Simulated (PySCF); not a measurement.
How methods differ on the ionisation energy of Sg⁸⁷⁺

Sg⁸⁷⁺ [Ar] 3d1 [3d3/2^1, M_J = 3/2] → Sg⁸⁸⁺ [Ar], as a difference of total energies. Calculation: PySCF 2.14, in an uncontracted even-tempered set (14 s from 39 bohr⁻², ratio 2.8; 13 p from 51 bohr⁻², ratio 2.8; 8 d from 51 bohr⁻², ratio 2.8; 3 f from 150 bohr⁻², ratio 3); the two-component X2C-1e Hamiltonian. Correlated levels: [Ne] frozen; the 58 highest virtual spinors dropped. "Screened" scales the spin-orbit matrix elements by Boettger's factors to mimic the two-electron term; Breit and QED terms are absent.

| method | ionisation energy (eV) |
| --- | --- |
| GHF (spin-free) | 12757.0 |
| GMP2 (spin-free) | 12756.8 |
| GHF (screened spin-orbit) | 13002.5 |
| GMP2 (screened spin-orbit) | 13002.4 |

Breit and QED terms and the two-electron picture change are absent.

The spin-free rows lack the spin-orbit shift.

For comparison: 12990 ± 250 eV (theoretical estimate listed by NIST; NIST Atomic Spectra Database, ionization energies).
